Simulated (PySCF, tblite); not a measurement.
Isomers of C3H3F3SSi, one GFN2-xTB conformer each. Single-point energies are computed at PBE0/pcSseg-1 (PySCF, gas phase, no added dispersion term), electronic only.

Question: Rank them by PBE0/pcSseg-1 energy, lowest first (kcal/mol).
A. `[F:1][C:2](=[C:3]=[S:4])[SiH2:5][CH:6]([F:7])[F:8]` with F1–C2–Si5–C6 180°, C2–Si5–C6–F7 58°
B. `S=C=C(C)[Si](F)(F)F`
C. `[F:1][SiH2:2][C@H:3]([F:4])[C:5]([F:6])=[C:7]=[S:8]` with F1–Si2–C3–F4 -169°, Si2–C3–C5–F6 31°
D. `[F:1][C:2]([F:3])([F:4])[C:5]#[C:6][SiH2:7][SH:8]` with C6–Si7–S8–H -58°
E. `[CH:1]#[C:2][Si@H:3]([SH:4])[C:5]([F:6])([F:7])[F:8]` with C2–Si3–S4–H -91°

Answer: B (0.0), E (119.9), D (120.6), C (121.7), A (154.8).

As drawn, the lowest has an Si–F bond, which the highest lacks; the highest has two fluorines on one carbon, which the lowest lacks. Neighbours under 2.5 kcal/mol apart (C#C[Si@H](S)C(F)(F)F and FC(F)(F)C#C[SiH2]S; FC(F)(F)C#C[SiH2]S and F[SiH2][C@H](F)C(F)=C=S) can change places with a better method, another conformer or zero-point energy. GFN2-xTB itself gives, in the same order: 0.0, 116.1, 107.0, 86.1, 128.3. Both levels put the same isomer lowest; measured from each level's own lowest isomer, the values differ by up to 35.6 kcal/mol (F[SiH2][C@H](F)C(F)=C=S: 86.1 against 121.7).

Which frontier levels, dipoles and rotational constants go with these structures?

| SMILES | HOMO (eV, PBE0/pcSseg-1) | LUMO (eV) | dipole (D) | A, B, C (MHz) |
| --- | --- | --- | --- | --- |
| CC(=C=S)[Si](F)(F)F | -7.15 | -2.71 | 2.80 | 2251, 857.1, 729.3 |
| C#C[Si@H](S)C(F)(F)F | -8.01 | -1.03 | 1.88 | 1537, 1247, 830.8 |
| FC(F)(F)C#C[SiH2]S | -7.90 | -1.35 | 2.27 | 3226, 493.4, 466.2 |
| F[SiH2][C@H](F)C(F)=C=S | -6.89 | -3.24 | 0.98 | 2348, 711.2, 661.7 |
| FC(=C=S)[SiH2]C(F)F | -6.68 | -3.11 | 2.20 | 1468, 1256, 776.9 |

What happens when harmonic zero-point energies from GFN2-xTB frequencies are added?

```json
{"SMILES": "CC(=C=S)[Si](F)(F)F", "ZPE (kcal/mol)": "36.1", "electronic (kcal/mol)": "0.0", "with ZPE (kcal/mol)": "0.0"}
{"SMILES": "C#C[Si@H](S)C(F)(F)F", "ZPE (kcal/mol)": "30.7", "electronic (kcal/mol)": "119.9", "with ZPE (kcal/mol)": "114.6"}
{"SMILES": "FC(F)(F)C#C[SiH2]S", "ZPE (kcal/mol)": "30.0", "electronic (kcal/mol)": "120.6", "with ZPE (kcal/mol)": "114.4"}
{"SMILES": "F[SiH2][C@H](F)C(F)=C=S", "ZPE (kcal/mol)": "32.2", "electronic (kcal/mol)": "121.7", "with ZPE (kcal/mol)": "117.8"}
{"SMILES": "FC(=C=S)[SiH2]C(F)F", "ZPE (kcal/mol)": "31.7", "electronic (kcal/mol)": "154.8", "with ZPE (kcal/mol)": "150.4"}
```

The zero-point energies span 6.1 kcal/mol. The lowest isomer stays, but the order above it changes.

Wall times with 11 atoms in the input: PBE0/pcSseg-1 NMR shielding in PySCF (5 runs), 28 to 49 s each. They ran on one thread of Arm Neoverse N1 or Arm Neoverse V1. The times give a sense of scale. The hosts were shared with other jobs, which can slow a run.
